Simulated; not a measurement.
Results of a calculation; reference values are marked as such.
All-electron atom: the thorium ion Th+ in [Rn] 6d1 7s2. Level of theory: scalar-relativistic Kohn-Sham, r2SCAN, spin-polarised, spherical densities, finite nucleus; open shells are filled with parallel spins first (spin-orbit coupling, left out, can overturn this in heavy ions); meta-GGA in the generalised Kohn-Sham scheme; Fermi nuclear charge, rms radius 5.7848 fm (a radial shooting solver on a logarithmic mesh with Libxc functionals).

Unscreened Slater integrals over Kohn-Sham orbitals (eV). They are taken over the spin-up orbitals.

integral,value
"F0(6d,6d)",8.6610
"F2(6d,6d)",4.5795
"F4(6d,6d)",3.0502
"F0(6d,7s)",7.3260
"G2(6d,7s)",2.6763
"F0(6d,6p)",10.119
"F2(6d,6p)",4.7538
"G1(6d,6p)",5.0858
"G3(6d,6p)",3.1959
"F0(6d,6s)",10.535
"G2(6d,6s)",2.5203
"F0(7s,7s)",6.6177
"F0(7s,6p)",8.0092
"G1(7s,6p)",0.83412
"F0(7s,6s)",8.2121
"G0(7s,6s)",0.38494
"F0(6p,6p)",13.072
"F2(6p,6p)",7.1521
"F0(6p,6s)",14.202
"G1(6p,6s)",8.9545
"F0(6s,6s)",15.840

Derived for the open shells (J is the average intra-shell exchange parameter used in DFT+U). 6d: Racah B = F2/49 - 5 F4/441 = 0.05888 eV, C = 35 F4/441 = 0.2421 eV, C/B = 4.11, F4/F2 = 0.666, J = (F2 + F4)/14 = 0.5450 eV.

Timing: the run behind this took 0.43 s on one thread (processor not recorded).
